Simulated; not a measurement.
The numbers below are computed, except where a source is named.
Q: These are the eigenvalues of the occupied orbitals of an atom or ion with whole-number occupations (hartree). Level of theory: non-relativistic Kohn-Sham, PBE, spin-polarised, spherical densities, point nucleus (a radial shooting solver on a logarithmic mesh with Libxc functionals).

1s up: -4049.031
1s down: -4049.030
2s up: -721.5182
2s down: -721.4943
2p up: -699.5942
2p down: -699.5756
3s up: -196.1282
3s down: -196.1175
3p up: -185.3178
3p down: -185.3075
3d up: -165.1310
3d down: -165.1150
4s up: -61.97924
4s down: -61.96398
4p up: -56.90896
4p down: -56.89213
4d up: -47.44186
4d down: -47.42100
4f up: -34.28712
4f down: -34.26561
5s up: -24.81813
5s down: -24.72120
5p up: -22.71084
5p down: -22.61359
5d up: -18.92480
5d down: -18.82848

Which element is it, and in what charge state? The configuration may be excited. Open shells, if any, are filled with parallel spins first.

A: Z = 96, curium, charge +20: Cm20+ in [Xe] 4f14 5d8. The list shows which subshells hold electrons but not how many an open one holds; the 1s level, -4049 hartree, gives Z - s = 90.0 by -(Z - s)^2/2, which with screening narrows Z to a few neighbours, and the depths of the outer levels then fix element, charge and occupations together.

Timing: the calculation behind this took 0.23 s on one thread (processor not recorded).
